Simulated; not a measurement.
A set of 12 reactions (hydrolysis), with CCSD(T)/CBS values in kJ/mol:

```tsv
reaction	ΔE
`CB[NH][GaH2]` + H₂O → `OB[NH][GaH2]` + CH₄	-113.9
`[SiH3]O[SiH2]CCl` + H₂O → `O[SiH2]CCl` + `O[SiH3]`	22.4
`F[SiH2][NH][GeH3]` + H₂O → `O[SiH2][NH][GeH3]` + H–F	48.4
`C[N](C)[Ga]([Cl])[N](C)C` + H₂O → `C[N](C)[Ga]([OH])[N](C)C` + HCl	75.3
`C[N](C)[Ga]([Cl])[N](C)C` + H₂O → `C[N](C)[Ga]([OH])[Cl]` + `CNC`	-19.9
`C[O][In]([CH3])[OH]` + H₂O → `C[O][In]([OH])[OH]` + CH₄	-30.6
`O=C=[N][Ti]([F])([F])[F]` + H₂O → `[OH][Ti]([F])([F])[F]` + `N=C=O`	-2.2
`Cc1cc(C)cc(C)c1` + H₂O → `Cc1cc(C)cc(O)c1` + CH₄	25.7
`CCSP` + H₂O → `OCSP` + CH₄	41.0
`C[O][In]([CH3])[OH]` + H₂O → `[CH3][In]([OH])[OH]` + CH₃OH	-3.3
`C[N](C)[In]([F])[N](C)C` + H₂O → `C[N](C)[In]([OH])[F]` + `CNC`	-16.3
`[NH2][Zn][N]([SiH3])[SiH3]` + H₂O → `[NH2][Zn][OH]` + `[SiH3]N[SiH3]`	7.2
```

Calculated with an electronic-structure code (gas phase, PBE0-D4/def2-TZVP geometries, no zero-point term in ΔE). CBS: MP2 limit from def2 TZ/QZ plus the TZ coupled-cluster correction, frozen cores. This one scheme is used for every species. DFT in def2-TZVPP. B3LYP here is the variant with VWN-RPA as its local correlation; programs differ in this. Elements past krypton have def2 core potentials. For Ga, Ge, In, Ti outer-core shells are correlated without core-valence functions, which leaves a few kJ/mol of doubt a bond. Scalar relativity is left out up to krypton. Each species was taken in one conformer, which may not be the lowest. Close contacts that the SMILES don't draw, and that count in the energies: Ga···O 2.21 Å in `OB[NH][GaH2]`.

(1) Give the mean, mean absolute and largest difference (level minus CCSD(T)/CBS, kJ/mol) for: PBE0-D4, B3LYP-D4, ωB97M-V, PBE, r2SCAN, PBE0, B3LYP, HF/def2-TZVPP, MP2/def2-TZVPP, CCSD/def2-TZVPP, CCSD(T)/def2-TZVPP, HF/def2-QZVPP, SCS-MP2/def2-QZVPP, MP2/CBS(def2). (Estimate.)

The largest T1 diagnostic in the set is 0.023, for `O=C=[N][Ti]([F])([F])[F]` (customary mark 0.02).

CCSD(T)/CBS is a level of theory with its own doubt, and the functionals carry their triple-zeta basis error, so these figures describe this set and don't rank the functionals.

Answers

(1) Computed: 
| level | mean | mean absolute | largest |
| --- | --- | --- | --- |
| PBE0-D4 | -3.3 | 4.4 | -11.8 |
| B3LYP-D4 | -5.3 | 5.5 | -13.8 |
| ωB97M-V | -5.8 | 5.9 | -11.6 |
| PBE | -9.3 | 9.6 | -19.7 |
| r2SCAN | -8.9 | 9.2 | -19.8 |
| PBE0 | -6.6 | 7.2 | -14.8 |
| B3LYP | -11.1 | 11.8 | -22.2 |
| HF/def2-TZVPP | -10.1 | 11.6 | -30.9 |
| MP2/def2-TZVPP | -0.4 | 2.2 | -6.0 |
| CCSD/def2-TZVPP | -3.2 | 3.4 | -7.4 |
| CCSD(T)/def2-TZVPP | -2.5 | 2.8 | -6.4 |
| HF/def2-QZVPP | -9.7 | 11.4 | -31.1 |
| SCS-MP2/def2-QZVPP | -2.1 | 2.7 | -5.8 |
| MP2/CBS(def2) | 2.1 | 2.4 | 7.4 |

Wall-clock times of runs on species here (2 to 21 atoms): PBE0-D4/def2-TZVPP single point (31 runs), 0.15 to 7.5 s each on 2 to 4 threads, plus one NVIDIA H100 GPU for 7 of the runs; B97M-V/def2-TZVPP single point (27 runs), 0.45 to 17 s each on 2 to 4 threads, plus one NVIDIA H100 GPU for 5 of the runs; MP2/def2-QZVPP single point (22 runs), 4.1 to 42 s each on 2 to 4 threads, plus one NVIDIA H100 GPU for 8 of the runs; PBE0-D4/def2-TZVP vibrational analysis (22 runs), 0.8 s to 5.3 min each on 2 to 4 threads. They ran on various AMD EPYC, Arm Neoverse and Intel Xeon processors (where recorded). Some hosts and some GPUs were shared, so the times are rough. The program was a development build.
